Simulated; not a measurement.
Q: The mean radii <r> (bohr) of the occupied orbitals of an atom or ion are listed with their occupations. Calculated with a radial shooting solver on a logarithmic mesh with Libxc functionals: scalar-relativistic Kohn-Sham, PBE, spin-polarised, spherical densities, finite nucleus; Fermi nuclear charge, rms radius of each element as measured or else 0.836 A^(1/3) + 0.57 fm.

| orbital | occ. | <r> |
|---|---|---|
| 1s up | 1 | 0.01529 |
| 1s down | 1 | 0.01529 |
| 2s up | 1 | 0.06386 |
| 2s down | 1 | 0.06384 |
| 2p up | 3 | 0.05829 |
| 2p down | 3 | 0.05827 |
| 3s up | 1 | 0.1567 |
| 3s down | 1 | 0.1568 |
| 3p up | 3 | 0.1567 |
| 3p down | 3 | 0.1568 |
| 3d up | 1 | 0.1394 |

Name the element and its charge. Open shells, if any, are filled with parallel spins first.

A: Z = 85, astatine, charge +66: At66+ in [Ar] 3d1. The 1s radius gives Z: for a bare nucleus <r> = (2 gamma + 1)/(2Z) with gamma = sqrt(1 - (Z/c)^2), 0.01511 bohr for Z = 85, and screening makes it slightly larger (0.01529 here). The occupations add up to 19, and the charge is Z minus that.

The calculation behind this took 0.18 s of wall time on one thread (processor not recorded).
